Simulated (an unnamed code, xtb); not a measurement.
## C3H7FOSi: 3 structures ranked

3 gas-phase structures of C3H7FOSi, from a drawn sample of its isomers (lower ones may exist). Each was relaxed with GFN2-xTB; where two conformers were screened, the lower at r2SCAN-D4/def2-SVP is listed:

A. `C[Si@@H](F)CC=O`, a singlet
B. `C[Si](C)(F)C=O`, a singlet
C. `C[SiH2][C@@H](F)C=O`, a singlet

Which do you expect lowest at r2SCAN-D4/def2-SVP, and how would the others follow?

Calculated order at r2SCAN-D4/def2-SVP: A (0.0), B (3.4), C (53.8) kcal/mol.

Energies above the lowest of each column, in kcal/mol; the last columns are at B3LYP/def2-SVP geometries:

```csv
structure,GFN2-xTB,HF/STO-3G,r2SCAN-D4/def2-SVP,B3LYP/def2-SVP,CCSD(T)/def2-SVP + ΔMP2/def2-TZVPP
A,0.0,6.8,0.0,0.0,0.0
B,19.0,0.0,3.4,2.5,2.0
C,42.6,32.5,53.8,52.7,59.4
```

CCSD(T)/def2-SVP + ΔMP2/def2-TZVPP puts A lowest; HF/STO-3G picks B. Flexible structures stand in one conformer each, not always the lowest. The ΔMP2 step shifts differences by up to 6.2 kcal/mol, which makes them less sure. ΔMP2 is the change of the MP2 energy from the smaller to the larger basis.

Programs: unnamed code, xtb 6.7.1.

Wall times with 13 atoms in the input: unnamed code (15 runs), 0.16 to 32 s each. They ran on 2 threads of Intel Xeon 6975P-C (Granite Rapids). Each time covers all that its run computed. The hosts were shared, and the unnamed code was a development build.
